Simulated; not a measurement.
Trend from F4+ to At4+: ionisation energy by Delta-SCF between NIST ground configurations, and size. All-electron calculation, scalar-relativistic Kohn-Sham, BLYP, spin-polarised, spherical densities, point nucleus; open shells are filled with parallel spins first (spin-orbit coupling, left out, can overturn this in heavy ions). Program: a radial shooting solver on a logarithmic mesh with Libxc functionals.

species      configuration  IE (eV)  NIST (eV)       kind  outermost  <r> outermost (bohr)
F4+           [He] 2s2 2p1   114.70     114.25  semi-emp.         2s                 0.844
Cl4+          [Ne] 3s2 3p1   67.521       67.7  semi-emp.         3p                  1.44
Br4+     [Ar] 3d10 4s2 4p1   59.182      59.60       exp.         4p                  1.69
I4+      [Kr] 4d10 5s2 5p1   50.387      51.52       exp.         5p                  2.03
At4+              [Hg] 6p1   47.409     50.390  semi-emp.         6p                  2.18

Reference values: NIST Atomic Spectra Database (exp. = measured, semi-emp. = semi-empirical, theory = theoretical value adopted there). Open shells are spherical and high-spin; term and fine-structure splittings are not resolved. Spin-orbit splitting is averaged out at the scalar-relativistic level. Nuclear size, the Breit interaction and QED, all absent here, shift the 1s and 2s values of heavy ions.

Timing: 10 timed runs behind this took 0.05 to 0.31 s of wall time each (median 0.15 s), on one thread (processor not recorded).
